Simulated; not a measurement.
Reactions of Ge3H12Si2 (`[GeH3][SiH2][GeH2][SiH2][GeH3]`).

Program: an electronic-structure code. Geometries: PBE0-D4/def2-TZVP. ΔE: electronic, gas phase. CCSD(T)/CBS is the MP2 limit (def2-TZVPP, def2-QZVPP) plus CCSD(T) − MP2 in def2-TZVPP, frozen cores. This one scheme is used for every species. DFT in def2-TZVPP. For Ge outer-core shells are correlated without core-valence functions, which leaves a few kJ/mol of doubt a bond. Scalar relativity is left out up to krypton. One conformer a species, not always the lowest.

| reaction | PBE-D4 (eV) | PBE0-D4 (eV) | CCSD(T)/CBS(def2) (eV) |
| --- | --- | --- | --- |
| `[GeH3][SiH2][GeH2][SiH2][GeH3]` + `[SiH3][SiH2][SiH3]` → `[SiH3][SiH2][SiH2][SiH2][GeH3]` + `[GeH3][SiH2][GeH3]` | 0.11 | 0.11 | 0.17 |
| `[GeH3][SiH2][GeH2][SiH2][GeH3]` + CH₃SH → `CS[SiH2][GeH3]` + `[GeH3][SiH2][GeH3]` | -0.21 | -0.21 | -0.24 |
| `[GeH3][SiH2][GeH2][SiH2][GeH3]` + `C=C=N` → `N=C=C[SiH2][GeH3]` + `[GeH3][SiH2][GeH3]` | 0.18 | 0.17 | 0.13 |
| `[GeH3][SiH2][GeH2][SiH2][GeH3]` + `BO` → `BO[SiH2][GeH3]` + `[GeH3][SiH2][GeH3]` | -0.25 | -0.29 | -0.43 |
| `[GeH3][SiH2][GeH2][SiH2][GeH3]` + H₂S → `S[SiH2][GeH3]` + `[GeH3][SiH2][GeH3]` | -0.18 | -0.20 | -0.21 |
| `[GeH3][SiH2][GeH2][SiH2][GeH3]` + `F[CH2][GeH2][GeH3]` → `[GeH3][SiH2][GeH2][SiH2][GeH2][GeH3]` + `F[CH2][GeH3]` | -0.07 | -0.08 | -0.09 |

Largest T1 diagnostic: 0.015, for `C=C=N`.

Wall-clock times of runs on species here (3 to 20 atoms): PBE-D4/def2-TZVPP single point (15 runs), 0.2 to 6 s each on 2 to 6 threads, plus one NVIDIA H100 GPU for 3 of the runs; PBE0-D4/def2-TZVP vibrational analysis (9 runs), 2.9 s to 4.4 min each on 2 to 4 threads. They ran on various AMD EPYC, Arm Neoverse and Intel Xeon processors (where recorded). Some hosts and some GPUs were shared with other jobs. The program was a development build.
